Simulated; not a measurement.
Isolated molecules relaxed with PBE0-D4/def2-TZVP; ΔE leaves out vibrations. CCSD(T)/CBS is the MP2 limit (def2-TZVPP, def2-QZVPP) plus CCSD(T) − MP2 in def2-TZVPP, frozen cores. This one scheme is used for every species. DFT in def2-TZVPP. Each species was taken in one conformer, which may not be the lowest.

Reaction (formal exchange of groups at the Al–C bond): `[AlH2][CH2][AlH2]` + `CBO` → `OB[CH2][AlH2]` + `[CH3][AlH2]`

| level | ΔE (kJ/mol) | difference from CCSD(T)/CBS |
| --- | --- | --- |
| LDA (SPW92) | 6.2 | -1.8 |
| B97M-V | 7.5 | -0.5 |
| BHLYP-D4 | 7.2 | -0.8 |
| PBE-QIDH | 7.1 | -0.9 |
| revPBE | 6.0 | -2.0 |
| BLYP | 6.1 | -1.9 |
| r2SCAN0 | 7.1 | -0.9 |
| CCSD/def2-SVP | 9.4 | 1.4 |
| CCSD/def2-TZVPP | 7.7 | -0.3 |
| SCS-MP2/def2-QZVPP | 7.7 | -0.3 |
| CCSD(T)/CBS | 8.0 | 0 |

Largest T1 diagnostic among the species: 0.012.

Leaving LDA and LC-ωPBE aside and taking each functional with its dispersion term where it has one, the values, not all of them listed here, spread over 3.0 kJ/mol, from revPBE-D4 to B97M-V.

CCSD(T)/CBS has its own doubt, a few kJ/mol and more with outer-core shells, so smaller differences from it don't rank the levels.

Wall times of runs on species here (7 to 10 atoms): revPBE-D4/def2-TZVPP single point (4 runs), 1.1 to 2.9 s each; CCSD(T)/def2-QZVPP single point, 6.2 min. They ran on 2 threads of Arm Neoverse V1 or Arm Neoverse V2 (where recorded). Some hosts were shared with other jobs. The program was a development build.
